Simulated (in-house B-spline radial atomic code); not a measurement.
## Ionising Th¹⁰⁺ with different functionals

Computed with a radial B-spline atomic code at the basis-set limit: four-component Dirac-Coulomb Hamiltonian, Fermi nucleus of rms radius 5.7848 fm, spin-restricted, spherical fractional occupations for the functionals, and exact exchange of hybrids averaged over the configuration. The ionisation energy is the difference of two self-consistent energies, [Xe] 4f14 5d10 6s2 → [Xe] 4f14 5d10 6s1, without Breit or QED terms; ε is the level of the shell that loses the electron (mean over j).

```csv
method,rung,ΔSCF (eV),-ε(6s) (eV)
B3LYP,global hybrid,168.71,162.39
B97-1,global hybrid,168.29,162.11
HSE06,range-separated hybrid,?,?
LC-wPBE,range-separated hybrid,?,?
```

Question: What does HSE06 give?

Answer: ΔSCF 168.22 eV, and -ε(6s) = 161.94 eV.

Question: What does LC-wPBE give?

Answer: ΔSCF 168.52 eV, and -ε(6s) = 165.61 eV.

Question: Among the functionals, which spreads more, the ΔSCF values or the orbital energies?

Answer: The orbital energies: ΔSCF values span about 0.50 eV and the orbital energies 3.67 eV; here energy differences depend much less on the functional than eigenvalues do.

Question: How do they compare with the NIST value?

Answer: NIST lists 165 eV ± 2.4 (tabulated theory, ground level to ground level). Errors run from +3.22 to +3.71 eV; all lie within about twice that uncertainty, so the table can't rank the methods.

Cost: 4 timed runs behind this needed 2.7 to 9.1 s of wall time each, on one thread (processor not recorded).
